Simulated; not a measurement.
Ge V, configuration [Ne] 3s1 3p6 3d10 4p1 (not the ground configuration).

All-electron calculation, Dirac Kohn-Sham, RPBE, spin-unpolarised, spherical densities, finite nucleus; open shells fill j = l - 1/2 first; Fermi nuclear charge, rms radius 4.0742 fm. Program: a radial shooting solver on a logarithmic mesh with Libxc functionals.

Energy parts (hartree):
total: -2088.68168
kinetic: 2132.75392
electron-nucleus: -4978.28937
Hartree: 834.59301
exchange-correlation: -77.73923

Orbitals (lengths in bohr, moments of r in powers of bohr; r(max) is where P^2 peaks; r(90%) holds 90 % of the orbital's charge):
[
 {"orbital": "1s1/2", "occ.": "2", "eigenvalue (hartree)": "-405.2738", "r(max)": "0.03072", "r(90%)": "0.0840"},
 {"orbital": "2s1/2", "occ.": "2", "eigenvalue (hartree)": "-52.79046", "r(max)": "0.1760", "r(90%)": "0.325"},
 {"orbital": "2p1/2", "occ.": "2", "eigenvalue (hartree)": "-47.22294", "r(max)": "0.1391", "r(90%)": "0.297"},
 {"orbital": "2p3/2", "occ.": "4", "eigenvalue (hartree)": "-46.04986", "r(max)": "0.1421", "r(90%)": "0.301"},
 {"orbital": "3s1/2", "occ.": "1", "eigenvalue (hartree)": "-8.48179", "r(max)": "0.5408", "r(90%)": "0.922"},
 {"orbital": "3p1/2", "occ.": "2", "eigenvalue (hartree)": "-6.63488", "r(max)": "0.5352", "r(90%)": "0.965"},
 {"orbital": "3p3/2", "occ.": "4", "eigenvalue (hartree)": "-6.47360", "r(max)": "0.5434", "r(90%)": "0.980"},
 {"orbital": "3d3/2", "occ.": "4", "eigenvalue (hartree)": "-3.32581", "r(max)": "0.4949", "r(90%)": "1.13"},
 {"orbital": "3d5/2", "occ.": "6", "eigenvalue (hartree)": "-3.30235", "r(max)": "0.4975", "r(90%)": "1.14"},
 {"orbital": "4s1/2", "occ.": "0", "eigenvalue (hartree)": "-2.06478", "r(max)": "1.527", "r(90%)": "2.48"},
 {"orbital": "4p1/2", "occ.": "1", "eigenvalue (hartree)": "-1.63892", "r(max)": "1.698", "r(90%)": "2.82"},
 {"orbital": "4p3/2", "occ.": "0", "eigenvalue (hartree)": "-1.62006", "r(max)": "1.720", "r(90%)": "2.85"},
 {"orbital": "4d3/2", "occ.": "0", "eigenvalue (hartree)": "-1.02419", "r(max)": "2.279", "r(90%)": "3.79"},
 {"orbital": "4d5/2", "occ.": "0", "eigenvalue (hartree)": "-1.02207", "r(max)": "2.286", "r(90%)": "3.79"},
 {"orbital": "5p1/2", "occ.": "0", "eigenvalue (hartree)": "-0.77061", "r(max)": "3.815", "r(90%)": "5.50"},
 {"orbital": "5p3/2", "occ.": "0", "eigenvalue (hartree)": "-0.76412", "r(max)": "3.846", "r(90%)": "5.54"}
]

The highest occupied level is 4p1/2 at -44.597 eV. The configuration is held as typed, so some empty levels lie below it. The density falls to 0.001 e/bohr^3 at r = 3.10 bohr. The electron density at the nucleus is 3.15e+04 e/bohr^3.

Timing: the run behind this took 0.1 s (wall time) on one thread (processor not recorded).
